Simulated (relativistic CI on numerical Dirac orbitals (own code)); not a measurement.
Inner-shell lines of Mc83+

Method of calculation: Dirac-Coulomb-Breit CI, separate exchange-only KLI orbitals for each configuration, QED by a radiative potential, valence Slater integrals scaled by 0.85 (own radial code, finite nucleus).

CI space (outside the closed core [Ar]): 3d¹⁰4s²4p², 3d⁹4s²4p³, 3d⁹4s²4p²4f, 3d⁹4s²4p²5p, 3d⁹4s4p⁴, 3d¹⁰4s4p³. Levels of other configurations are missing.

The table holds the strongest lines. The upper levels have an inner-shell vacancy. Auger decay, open to those above the ionisation limit, is not computed, and radiative decays to configurations outside the model are missing too. Absolute energies can be off by a few tenths of a per cent, and at this charge the scaling can make term splittings too narrow, so close lines can change order. LS names give the leading component, which can be well under half, for lower levels too. Brackets number the levels in order of energy.

```
  λ (Å)                   Upper               Lower   A (s⁻¹)  gA (s⁻¹)
 1.9822   3d⁹4s²4p²4f ³D°1 [35]  3d¹⁰4s²4p² ³P0 [1]  2.50e+15  7.50e+15
1.98066  3d⁹4s²4p²4f ³D°2 [168]  3d¹⁰4s²4p² ³P1 [2]  2.45e+15  1.22e+16
1.98059  3d⁹4s²4p²4f ¹D°2 [171]  3d¹⁰4s²4p² ¹D2 [3]  2.48e+15  1.24e+16
1.98043  3d⁹4s²4p²4f ³D°1 [169]  3d¹⁰4s²4p² ³P1 [2]  2.37e+15  7.10e+15
1.98041  3d⁹4s²4p²4f ¹F°3 [172]  3d¹⁰4s²4p² ¹D2 [3]  2.48e+15  1.74e+16
1.97963  3d⁹4s²4p²4f ¹P°1 [173]  3d¹⁰4s²4p² ¹D2 [3]  2.38e+15  7.15e+15
1.97902  3d⁹4s²4p²4f ³D°3 [342]  3d¹⁰4s²4p² ³P2 [6]  2.50e+15  1.75e+16
1.97846  3d⁹4s²4p²4f ¹P°1 [345]  3d¹⁰4s²4p² ¹S0 [7]  2.47e+15  7.40e+15
1.97831  3d⁹4s²4p²4f ³P°2 [343]  3d¹⁰4s²4p² ³P2 [6]  2.51e+15  1.26e+16
1.97799  3d⁹4s²4p²4f ³P°1 [344]  3d¹⁰4s²4p² ³P2 [6]  2.48e+15  7.44e+15
1.84826   3d⁹4s²4p²4f ³D°1 [63]  3d¹⁰4s²4p² ³P0 [1]  2.55e+15  7.66e+15
1.84672  3d⁹4s²4p²4f ³D°1 [220]  3d¹⁰4s²4p² ³P1 [2]  2.11e+15  6.34e+15
1.84655  3d⁹4s²4p²4f ¹F°3 [223]  3d¹⁰4s²4p² ¹D2 [3]  2.47e+15  1.73e+16
 1.8464  3d⁹4s²4p²4f ³D°2 [221]  3d¹⁰4s²4p² ³P1 [2]  1.83e+15  9.17e+15
1.84587  3d⁹4s²4p²4f ³P°2 [224]  3d¹⁰4s²4p² ¹D2 [3]  1.89e+15  9.45e+15
1.84503  3d⁹4s²4p²4f ¹P°1 [225]  3d¹⁰4s²4p² ¹D2 [3]  2.57e+15  7.70e+15
1.84445  3d⁹4s²4p²4f ³P°1 [386]  3d¹⁰4s²4p² ³P2 [6]  2.51e+15  7.53e+15
1.84419  3d⁹4s²4p²4f ³P°2 [387]  3d¹⁰4s²4p² ³P2 [6]  2.39e+15  1.20e+16
1.84403  3d⁹4s²4p²4f ³D°1 [389]  3d¹⁰4s²4p² ¹S0 [7]  2.36e+15  7.08e+15
1.84381  3d⁹4s²4p²4f ³D°3 [388]  3d¹⁰4s²4p² ³P2 [6]  2.11e+15  1.48e+16
```

Timing: the calculation behind this took 2.1 s (wall time) on one thread (processor not recorded).
